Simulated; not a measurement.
`C#[C][Ti]([Cl])([Cl])[Cl]` + `COCOC=O` → `C[O][Ti]([Cl])([Cl])[Cl]` + `C#CCOC=O`  (formal exchange of groups at a Ti–C bond)

Calculated with an electronic-structure code (gas phase, PBE0-D4/def2-TZVP geometries, no zero-point term in ΔE). CBS: MP2 limit from def2 TZ/QZ plus the TZ coupled-cluster correction, frozen cores. DFT in def2-TZVPP. For Ti outer-core shells are correlated without core-valence functions, which leaves a few kJ/mol of doubt a bond. Scalar relativity is left out up to krypton. One conformer a species, not always the lowest.

| species | ωB97M-V energy (Eh) |
| --- | --- |
| `C#[C][Ti]([Cl])([Cl])[Cl]` | -2306.93507 |
| `COCOC=O` | -343.61146 |
| `C[O][Ti]([Cl])([Cl])[Cl]` | -2345.37914 |
| `C#CCOC=O` | -305.22503 |

Problem. Work out ΔE.

Solution. ΔE = (-2345.37914) + (-305.22503) − (-2306.93507) − (-343.61146) = -0.05764 Eh = -36.2 kcal/mol. CCSD(T)/CBS gives -36.1 kcal/mol.

Largest T1 diagnostic among the species: 0.024, so the coupled-cluster value is less sure than usual.

Wall-clock times of runs on species here: CCSD(T)/def2-TZVPP single point (4 runs), 6 s to 6.3 min each. They ran on 2 to 8 threads of various AMD EPYC and Arm Neoverse processors (where recorded), plus one NVIDIA H100 GPU for one of the runs. Some shared hosts and GPUs; development build.
